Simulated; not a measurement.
Reactions of `BN[SiH](F)F`.

Program: an electronic-structure code. Geometries: PBE0-D4/def2-TZVP. ΔE: electronic, gas phase. CBS: MP2 limit from def2 TZ/QZ plus the TZ coupled-cluster correction, frozen cores. This one scheme is used for every species, atoms too. Open shells (•) are unrestricted, without spin–orbit coupling. Spin–orbit coupling would lower the free atoms: a little for B, F, Si. Bonds to Ge are less sure, by a few kJ/mol each and by 10 to 20 or more in all where they break to atoms, as the def2 sets lack core-valence functions. Scalar relativity is left out up to krypton. Each species was taken in one conformer, which may not be the lowest.

Question: Order these by ΔE at CCSD(T)/CBS, lowest first. (Estimate.)
A. `BN[SiH](F)F` → `[BH2]`• + `[NH][SiH](F)F`•
B. `BN[SiH](F)F` + `CC=N` → `BN=CC` + `N[SiH](F)F`
C. `BN[SiH](F)F` → B• + 2 F• + 4 H• + N• + Si•
D. `BN[SiH](F)F` + `OCO` → `BOCO` + `N[SiH](F)F`
E. `BN[SiH](F)F` + `[CH3][GeH3]` → `F[SiH](F)[CH2][GeH3]` + `BN`
F. `BN[SiH](F)F` + `O[SiH2]S` → `F[SiH](F)O[SiH2]S` + `BN`
G. `BN[SiH](F)F` + H₂ → `BN[SiH2]F` + H–F
H. `BN[SiH](F)F` → `F[Si]F` + `BN`

Answer: F (-71.4 kJ/mol), D (-5.4 kJ/mol), B (+14.7 kJ/mol), E (+48.1 kJ/mol), G (+137.9 kJ/mol), H (+209.3 kJ/mol), A (+641.7 kJ/mol), C (+3552.9 kJ/mol).

Largest T1 diagnostic: 0.015, for `F[Si]F`.

Wall-clock times of runs on species here: PBE0-D4/def2-TZVP vibrational analysis (14 runs), 0.15 s to 2.2 min each. They ran on 2 threads of various AMD EPYC, Arm Neoverse and Intel Xeon processors (where recorded). Some shared hosts; development build.
